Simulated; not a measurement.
`[F][GeH2][SiH3]` + `[CH3][AlH][OH]` → `[CH3][AlH][O][SiH3]` + `[F][GeH3]` at 700 K and 1 bar (cleavage of the Si–Ge bond).

Gas-phase electronic energies from the program, PBE0-D4/def2-TZVP geometries. CCSD(T)/CBS is the MP2 limit (def2-TZVPP, def2-QZVPP) plus CCSD(T) − MP2 in def2-TZVPP, frozen cores. For Ge outer-core shells are correlated without core-valence functions, which leaves a few kJ/mol of doubt a bond. Scalar relativity is left out up to krypton. Each species was taken in one conformer, which may not be the lowest.

| species | CCSD(T)/CBS energy (Eh) | H − E (kJ/mol) | S (J/(mol·K)) |
| --- | --- | --- | --- |
| `[F][GeH2][SiH3]` | -2468.01111 | 177.2 | 423.4 |
| `[CH3][AlH][OH]` | -358.31021 | 207.1 | 395.2 |
| `[CH3][AlH][O][SiH3]` | -648.63113 | 272.8 | 520.4 |
| `[F][GeH3]` | -2177.72589 | 105.3 | 308.2 |

H − E and S are ideal-gas, rigid-rotor, harmonic terms from PBE0-D4/def2-TZVP, for one conformer and one mirror image of each species. 1 Eh = 2625.50 kJ/mol, R = 8.31446 J/(mol·K).

Problem. By hand: ΔE, ΔH, ΔS and ΔG.

Solution. ΔE = (-648.63113) + (-2177.72589) − (-2468.01111) − (-358.31021) = -0.03570 Eh = -93.7 kJ/mol. Δ(H − E) = 272.8 + 105.3 − 177.2 − 207.1 = -6.2, so ΔH = -99.9 kJ/mol. ΔS = 520.4 + 308.2 − 423.4 − 395.2 = 10.0 J/(mol·K). ΔG = -99.9 − 700 × (10.0)/1000 = -106.9 kJ/mol.

Problem. By hand: the equilibrium constant, and the temperature at which ΔG would vanish if ΔH and ΔS stayed fixed.

Solution. log₁₀ K = −ΔG/(RT ln 10) = 8.0. ΔH and −TΔS have one sign here, so there is no such temperature.

The number of gas molecules stays the same, so ΔS is small and ΔH decides. A doubt of 5 kJ/mol in ΔE shifts log₁₀ K by 0.4 here. Other conformers and mirror images would add mixing entropy, several J/(mol·K) or more a flexible species. Modes under 60 cm⁻¹, often nearly free rotors, make the harmonic entropy too high. These are equilibria of isolated gas molecules and say nothing of rates. Largest T1 diagnostic: 0.012 (customary marks: 0.02 for closed shells, 0.045 for open ones).

ΔS is within the doubt of such terms, so its sign, and with it that verdict, could turn.

Wall-clock times of runs on species here (5 to 11 atoms): PBE0-D4/def2-TZVPP single point (4 runs), 1.6 to 6 s each on 2 threads; PBE0-D4/def2-TZVP relaxation (4 runs), 8.5 to 32 s each on 2 threads; MP2/def2-QZVPP single point (4 runs), 8.5 to 31 s each on 2 threads; CCSD(T)/def2-TZVPP single point (4 runs), 7 s to 1.7 min each on 2 threads, plus one NVIDIA H100 GPU for one of the runs; PBE0-D4/def2-TZVP vibrational analysis (4 runs), 36 s to 3.6 min each on 2 threads. The processor was AMD EPYC 7R13 (where recorded). Some hosts and some GPUs were shared, so the times are rough. The program was a development build.
